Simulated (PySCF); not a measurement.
Basis-set dependence of excited states

Compound: C₄H₅Ga.
Bonds: C1–C2 (double), C2–C3, C3–C4 (triple), C4–Ga5. Hydrogens: H6, H7 on C1; H8 on C2; H9, H10 on Ga5.

TDDFT with PBE0 (PySCF), vertical singlets, core orbitals frozen in the response, spherical d and f functions. Isolated species at its PBE0-D3(BJ)/def2-SVP geometry, gas phase. The PBE0/6-31G* calculation is non-relativistic and has no spin–orbit coupling, an omission that weighs most on gallium.

Q: Compare 6-31G*, def2-SVP, def2-SVPD, aug-cc-pVDZ, def2-TZVP and def2-TZVPD for this molecule.

A: 

```json
{"basis": "6-31G*", "functions": "98", "diffuse": "no", "S1 (eV)": "3.92", "S2 (eV)": "4.32", "S3 (eV)": "5.46", "S4 (eV)": "5.86", "S5 (eV)": "6.03", "LUMO (eV)": "-2.01", "α (au)": "72.9"}
{"basis": "def2-SVP", "functions": "113", "diffuse": "no", "S1 (eV)": "3.99", "S2 (eV)": "4.42", "S3 (eV)": "5.38", "S4 (eV)": "5.89", "S5 (eV)": "6.04", "LUMO (eV)": "-2.10", "α (au)": "75.2"}
{"basis": "def2-SVPD", "functions": "158", "diffuse": "yes", "S1 (eV)": "4.00", "S2 (eV)": "4.42", "S3 (eV)": "5.36", "S4 (eV)": "5.84", "S5 (eV)": "5.95", "LUMO (eV)": "-2.15", "α (au)": "85.9"}
{"basis": "aug-cc-pVDZ", "functions": "173", "diffuse": "yes", "S1 (eV)": "3.96", "S2 (eV)": "4.36", "S3 (eV)": "5.36", "S4 (eV)": "5.77", "S5 (eV)": "5.85", "LUMO (eV)": "-2.16", "α (au)": "87.5"}
{"basis": "def2-TZVP", "functions": "202", "diffuse": "no", "S1 (eV)": "3.98", "S2 (eV)": "4.39", "S3 (eV)": "5.38", "S4 (eV)": "5.82", "S5 (eV)": "5.94", "LUMO (eV)": "-2.13", "α (au)": "82.9"}
{"basis": "def2-TZVPD", "functions": "247", "diffuse": "yes", "S1 (eV)": "3.98", "S2 (eV)": "4.38", "S3 (eV)": "5.37", "S4 (eV)": "5.80", "S5 (eV)": "5.89", "LUMO (eV)": "-2.14", "α (au)": "87.5"}
```

States are compared by their number. Against the largest diffuse basis here (def2-TZVPD, itself not a converged limit), sets without diffuse functions differ by up to 0.06 eV in S1 and 0.15 eV in S5; the smaller diffuse sets differ by up to 0.02 and 0.06 eV. State by state, the largest deviation of a set without diffuse functions is S1 0.06, S2 0.06, S3 0.09, S4 0.08, S5 0.15 eV. The same number needn't mean the same state in each row. Against def2-TZVPD the polarisability deviates by -17% in 6-31G*, -14% in def2-SVP, -2% in def2-SVPD, 0% in aug-cc-pVDZ, -5% in def2-TZVP.

Wall times with 10 atoms in the input: TDDFT PBE0/6-31G*, 9.6 s; TDDFT PBE0/def2-SVP, 11 s; TDDFT PBE0/aug-cc-pVDZ, 24 s; TDDFT PBE0/def2-TZVP, 28 s; TDDFT PBE0/def2-TZVPD, 41 s; TDDFT PBE0/def2-SVPD, 70 s. They ran on one thread of Arm Neoverse V1. Each time covers all that its run computed. The hosts were shared with other jobs.
